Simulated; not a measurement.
Sc5+, configuration [Ne] 3s2 3p(1/2: 2, 3/2: 2).

All-electron calculation, Dirac Kohn-Sham, PBE, spin-unpolarised, spherical densities, finite nucleus; Fermi nuclear charge, rms radius 3.5459 fm. Program: a radial shooting solver on a logarithmic mesh with Libxc functionals.

Energy parts (eV):
| part | energy |
|---|---|
| total | -20579.947 |
| kinetic | 20766.930 |
| electron-nucleus | -47670.972 |
| Hartree | 7320.120 |
| exchange-correlation | -996.025 |

Orbitals (lengths in bohr, moments of r in powers of bohr; <r^-3> diverges for s and p1/2; r(90%) holds 90 % of the orbital's charge):
orbital  occ.  eigenvalue (eV)  r(90%)  <r^-3>
1s1/2       2        -4479.875   0.130       -
2s1/2       2        -555.2957   0.533       -
2p1/2       2        -472.6595   0.502       -
2p3/2       4        -467.9942   0.506   221.0
3s1/2       2        -125.8500    1.49       -
3p1/2       2        -103.6004    1.58       -
3p3/2       2        -102.9674    1.59   30.15

The highest occupied level is 3p3/2 at -102.97 eV. For comparison, the ionisation energy in NIST's Atomic Spectra Database is 110.68 eV (semi-empirical). In exact Kohn-Sham theory the highest level is minus the ionisation energy, but local and semilocal functionals leave it too shallow, through self-interaction and a potential that decays too fast; potentials with the right tail come closer. Summed over all electrons, <r^2> = 8.452 bohr^2, which gives a Langevin (diamagnetic) susceptibility term of -6.69 x 10^-6 cm^3/mol. The density falls to 0.001 e/bohr^3 at r = 2.46 bohr.

Beside tabulated values, note that spin-unpolarised runs miss the spin-polarisation part of the exchange energy of open shells.

Timing: the calculation behind this needed 0.08 s of wall time on one thread (processor not recorded).
